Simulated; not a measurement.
C₂H₆ClFGe, SMILES `C[CH](Cl)[GeH2][F]`. Charge 0, multiplicity 1. The geometry is a stationary point of PBE0-D4/def2-TZVP. It is one conformer, not always the lowest.

```xyz
11

C    -0.059    0.789   -1.209
C     0.450   -0.378   -0.398
Cl    2.224   -0.257   -0.124
Ge   -0.318   -0.497    1.402
F    -2.049   -0.599    1.175
H     0.425    0.826   -2.188
H     0.126    1.738   -0.701
H    -1.137    0.684   -1.358
H     0.297   -1.320   -0.925
H     0.100   -1.777    2.134
H    -0.060    0.790    2.194
```

**Question.** What is the dipole moment at PBE/def2-TZVPP? (Best estimate.)

**Answer.** The calculation gave: 0.82 D, with components (0.42, 0.19, -0.68) D in this frame, pointing from negative to positive charge.

**Question.** And with r2SCAN, B3LYP, ωB97M-V? (An estimate is asked.)

**Answer.** The program gave: r2SCAN 0.79 D, B3LYP 0.81 D, ωB97M-V 0.75 D.

**Question.** Give the Mulliken charges with PBE, B3LYP, ωB97M-V in def2-TZVPP. (Estimate.)

**Answer.** The program gave:
```json
{"atom": "C1", "PBE": "-0.26", "B3LYP": "-0.26", "ωB97M-V": "-0.31"}
{"atom": "C2", "PBE": "-0.08", "B3LYP": "-0.09", "ωB97M-V": "-0.20"}
{"atom": "Cl3", "PBE": "-0.16", "B3LYP": "-0.17", "ωB97M-V": "-0.13"}
{"atom": "Ge4", "PBE": "0.45", "B3LYP": "0.50", "ωB97M-V": "0.46"}
{"atom": "F5", "PBE": "-0.36", "B3LYP": "-0.40", "ωB97M-V": "-0.40"}
{"atom": "H6", "PBE": "0.10", "B3LYP": "0.10", "ωB97M-V": "0.12"}
{"atom": "H7", "PBE": "0.10", "B3LYP": "0.10", "ωB97M-V": "0.12"}
{"atom": "H8", "PBE": "0.10", "B3LYP": "0.11", "ωB97M-V": "0.12"}
{"atom": "H9", "PBE": "0.13", "B3LYP": "0.14", "ωB97M-V": "0.17"}
{"atom": "H10", "PBE": "-0.01", "B3LYP": "0.00", "ωB97M-V": "0.02"}
{"atom": "H11", "PBE": "-0.02", "B3LYP": "-0.01", "ωB97M-V": "0.02"}
```

B3LYP here is the variant with VWN-RPA as its local correlation; programs differ in this.

Wall-clock times of runs on this molecule (11 atoms): PBE0-D4/def2-TZVPP single point, 6.5 s on 2 threads; PBE0-D4/def2-TZVP relaxation, 14 s on one NVIDIA H100 GPU, with 2 threads; wB97M-V/def2-TZVPP single point, 21 s on 2 threads. The processor was AMD EPYC 7R13. The hosts and some GPUs were shared with other jobs. The program was a development build.
